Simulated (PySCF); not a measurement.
Positional isomers: propene hydroxy+silyl. Gas-phase values, no solvent. One relaxed conformer stands for each flexible species; it need not be the lowest. Strings in code marks are SMILES. All members: neutral, multiplicity 1. Level: PBE0-D3(BJ)/def2-TZVP (PySCF). Delta-SCF ions had no search for a lower state.  The removal energy is E(N − 1 electrons) − E(N electrons) at the parent's geometry; ε(HOMO) is measured against the vacuum level.

```tsv
species	−ε(HOMO) (eV)	vertical ionisation energy (Delta-SCF) (eV)
`C/C=C(/O)[SiH3]` (Si–C–O–H torsion 180°)	6.52	8.56
`C=C(O)C[SiH3]` (C–C–O–H torsion 0°, O–C–C–Si torsion -69°)	6.58	8.64
`C/C=C(\O)[SiH3]` (Si–C–O–H torsion 180°)	6.63	8.66
`C/C([SiH3])=C\O` (C–C–O–H torsion 180°)	6.63	8.62
`C/C(O)=C\[SiH3]` (C–C–O–H torsion 180°)	6.71	8.68
`C/C(O)=C/[SiH3]` (C–C–O–H torsion 180°)	6.71	withheld
`C=C[C@@H](O)[SiH3]` (C–C–C–Si torsion 120°, Si–C–O–H torsion -66°)	7.15	9.09
`OC/C=C/[SiH3]` (H–O–C–C torsion 58°, O–C–C–C torsion -126°)	7.79	9.70
```

Q: Fit vertical ionisation energy (Delta-SCF) = a + b·x to the 7 complete rows by least squares, with x = −ε(HOMO) in eV. Give a, b and the rms residual, and predict the withheld value.

A: Means of the 7 rows: x̄ = 6.8586, ȳ = 8.85 eV. Σ(x − x̄)² = 1.2713 and Σ(x − x̄)(y − ȳ) = 1.1396, so b = 0.896 and a = ȳ − b·x̄ = 2.705 eV. The rms residual is 0.026 eV. At x = 6.71 the line gives 8.72 eV. The run for `C/C(O)=C/[SiH3]` (C–C–O–H torsion 180°) gave 8.69 eV, so the line is off by 0.03 eV, within twice the rms residual.

Codes: PySCF.
